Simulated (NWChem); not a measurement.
```csv
,SMILES,formula,geometry optimised at
A,C(#CC)C=C,C5H6,PBE0/def2-SVP
B,C1=COC1,C3H4O,PBE-D3(BJ)/def2-SVP
C,[SiH3][GaH][SiH3],GaSi2H7,B3LYP/6-31G* (spherical d)
D,C=C(Cl)CC,C4H7Cl,B3LYP/6-31G* (spherical d)
```

**Question.** Rank by dipole moment, lowest first, as NWChem gives it at B3LYP/def2-SVP. Flexible species stand in one conformer each, which need not be the lowest.

**Answer.** C (0.06 D), A (0.66 D), B (1.26 D), D (1.51 D)
